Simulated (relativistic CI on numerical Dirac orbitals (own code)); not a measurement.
Calculated at this level of theory: Dirac-Coulomb-Breit CI, orbitals from a KLI potential per configuration, QED by a radiative potential, unscaled Slater integrals (own radial code, finite nucleus).

Configurations in the expansion: 1s2, 1s 2s, 1s 2p, 1s 3s, 1s 3p, 1s 3d, 1s 4s, 1s 4p, 1s 4d, 1s 4f, 1s 5s, 1s 5p, 1s 5d, 1s 5f, 1s 5g, 1s 6s, 1s 6p, 1s 6d, 2s2. Levels of other configurations are missing.

At this charge energies of transitions that change n are usually good to better than 1 %, and those within a shell (Δn = 0) to a few per cent.

Outline of the computed level scheme of Cm XCV. Lowest level of each configuration: 1s2 1S_0 at 0 eV; 1s 2s 3S_1 at 106050 eV; 1s 2p 3P°_1 at 106197 eV; 1s 3s 3S_1 at 127419 eV; 1s 3p 3P°_1 at 127455 eV; 1s 3d 3D_2 at 129073 eV; 1s 4s 3S_1 at 134634 eV; 1s 4p 3P°_1 at 134648 eV; 1s 4d 3D_2 at 135321 eV.

Some strong electric-dipole decays among the lowest 27 levels: 1s 2p 1P°_1 → 1s2 1S_0 (5.9e+16 s⁻¹); 1s 2p 3P°_1 → 1s2 1S_0 (3.6e+16 s⁻¹); 1s 3p 1P°_1 → 1s2 1S_0 (1.7e+16 s⁻¹); 1s 3p 3P°_1 → 1s2 1S_0 (7.9e+15 s⁻¹); 1s 4p 1P°_1 → 1s2 1S_0 (7.2e+15 s⁻¹); 1s 3d 3D_2 → 1s 2p 3P°_1 (5.3e+15 s⁻¹); 1s 3d 3D_3 → 1s 2p 3P°_2 (5.2e+15 s⁻¹); 1s 3d 1D_2 → 1s 2p 1P°_1 (4.6e+15 s⁻¹).

LS names give the leading component of a level, which can be under half, so a name can repeat, a term be missing and a line seem to break the LS rules.

Cost: a run of the calculation behind this needed 1.4 s (wall time) on one thread (processor not recorded).
